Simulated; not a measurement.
Reactions of CH6BNSi, SMILES `[SiH3]N1BC1`.

Program: an electronic-structure code. Geometries: PBE0-D4/def2-TZVP. ΔE: electronic, gas phase. CBS: MP2 limit from def2 TZ/QZ plus the TZ coupled-cluster correction, frozen cores. This one scheme is used for every species. Functionals use def2-TZVPP. For Ge, Mg outer-core shells are correlated without core-valence functions, which leaves a few kJ/mol of doubt a bond. Scalar relativity is left out up to krypton. Each species was taken in one conformer, which may not be the lowest.

| reaction | CCSD(T)/CBS(def2) (kJ/mol) |
| --- | --- |
| `[SiH3]N1BC1` + `OB(O)O` → `OB(O)O[SiH3]` + `B1CN1` | ? |
| `[SiH3]N1BC1` + `[OH][Al]([SH])[Cl]` → `[SiH3][O][Al]([SH])[Cl]` + `B1CN1` | -36 |
| `[SiH3]N1BC1` + `[OH][Mg][Cl]` → `[SiH3][O][Mg][Cl]` + `B1CN1` | -50 |
| `[SiH3]N1BC1` + `[NH2][GeH3]` → `[SiH3][NH][GeH3]` + `B1CN1` | 16 |
| `[SiH3]N1BC1` + `BN[SiH2]C` → `BN([SiH3])[SiH2]C` + `B1CN1` | 28 |
| `[SiH3]N1BC1` + `OB(O)Cl` → `OB(Cl)O[SiH3]` + `B1CN1` | ? |

(1) Fill in the missing values. (Best estimate.)

Largest T1 diagnostic: 0.013, for `B1CN1`.

Answers

(1) Computed: `[SiH3]N1BC1` + `OB(O)O` → `OB(O)O[SiH3]` + `B1CN1`: -17.6 kJ/mol; `[SiH3]N1BC1` + `OB(O)Cl` → `OB(Cl)O[SiH3]` + `B1CN1`: -17.5 kJ/mol.

Wall-clock times of runs on species here: PBE0-D4/def2-TZVP vibrational analysis (13 runs), 8.5 s to 4 min each. They ran on 2 to 4 threads of various AMD EPYC, Arm Neoverse and Intel Xeon processors (where recorded), plus one NVIDIA H100 GPU for one of the runs. Some shared hosts and GPUs; development build.
